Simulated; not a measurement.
The structure below was handed to an optimiser as a first guess. [SiH2F3]−, start shape: trigonal bipyramidal, trans H/H.

```xyz
6

Si     0.0000     0.0000     0.0000
H      0.0000     0.0000     1.4824
H      0.0000     0.0000    -1.4824
F      1.7539     0.0000     0.0000
F     -0.8769     1.5189     0.0000
F     -0.8769    -1.5189     0.0000
```
Charge -1, spin multiplicity 1.

Level of theory: PBE0-D3(BJ)/def2-TZVPD, restricted.

After 5 energy evaluations the energy has fallen by 0.195 eV and the intended bonds are there, in a shape that is trigonal bipyramidal, trans H/H. The end point (D3h): minimum.

Final distances Si1–H2 1.522 Å, Si1–H3 1.522 Å, Si1–F4 1.671 Å, Si1–F5 1.671 Å, Si1–F6 1.671 Å; angles at Si1 90, 90, 90, 90, 90, 90, 120, 120, 120, 180°.

Another start of this set ends 0.198 eV lower at this level (trigonal bipyramidal, trans F/F; that end against this one: F–Si–F angles differing by up to 58°; C2v). Bonds are judged by distance (1.2 times the sum of covalent radii, 1.32 for bridging hydrogen, 1.5 where pieces are held stiffly; atoms across a flat four-ring of two O, N, S or halogen bridges, and doubly bridged s-block atoms, are not joined).
